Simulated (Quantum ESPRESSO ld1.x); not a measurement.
The indium ion In33+, 16 electrons, occupied as [Ne] 3s2 3p4 (the NIST ground configuration). Method: scalar-relativistic Kohn-Sham, LDA (Slater exchange, Perdew-Zunger correlation), spin-polarised, spherical densities, point nucleus; open shells are filled with parallel spins first; computed with ld1.x of Quantum ESPRESSO 7.5.

Normalised radial functions P(r) = r R(r), r in bohr:

r	2s down	3p up
0.001765	0.4428	0.0069
0.001974	0.4863	0.0084
0.002208	0.5334	0.0102
0.00245	0.5803	0.0122
0.00274	0.6345	0.0149
0.003065	0.6925	0.0182
0.003401	0.7496	0.0219
0.003804	0.8146	0.0267
0.004254	0.8827	0.0325
0.004721	0.9485	0.0390
0.00528	1.0215	0.0475
0.005906	1.0957	0.0577
0.006553	1.1648	0.0691
0.00733	1.2380	0.0838
0.008198	1.3081	0.1014
0.009097	1.3684	0.1208
0.01018	1.4257	0.1456
0.01138	1.4719	0.1750
0.01263	1.5016	0.2071
0.01412	1.5154	0.2472
0.0158	1.5058	0.2940
0.01753	1.4716	0.3439
0.01961	1.4026	0.4050
0.02193	1.2954	0.4740
0.02434	1.1575	0.5452
0.02722	0.9640	0.6290
0.03045	0.7214	0.7192
0.03378	0.4517	0.8069
0.03779	0.1153	0.9030
0.04226	-0.2635	0.9966
0.0469	-0.6454	1.0766
0.05245	-1.0765	1.1488
0.05867	-1.5113	1.1983
0.0651	-1.8998	1.2158
0.07282	-2.2794	1.1944
0.08145	-2.5948	1.1214
0.09037	-2.8099	0.9996
0.1011	-2.9397	0.8045
0.1131	-2.9522	0.5412
0.1255	-2.8567	0.2390
0.1403	-2.6466	-0.1378
0.157	-2.3446	-0.5488
0.1742	-2.0074	-0.9370
0.1948	-1.6162	-1.3304
0.2179	-1.2305	-1.6628
0.2418	-0.9046	-1.8867
0.2704	-0.6089	-2.0118
0.3025	-0.3807	-2.0043
0.3356	-0.2289	-1.8828
0.3754	-0.1214	-1.6502
0.4199	-0.0582	-1.3487
0.4659	-0.0267	-1.0463
0.5211	-0.0102	-0.7368
0.5829	-0.0034	-0.4754
0.6467	-0.0011	-0.2905
0.7234	-0.0003	-0.1544
0.8091	-0.0001	-0.0731
0.8978	0.0000	-0.0325
1.004	0.0000	-0.0118

2s down: eigenvalue -5882.1 eV, 1 radial node at r = 0.0391 bohr, <r> = 0.127 bohr, 90 % of the charge inside 0.196 bohr. 3p up: eigenvalue -2099.4 eV, 1 radial node at r = 0.135 bohr, <r> = 0.304 bohr, 90 % of the charge inside 0.450 bohr.

Timing: the run behind this took 1.1 s (wall time) on one thread (processor not recorded).
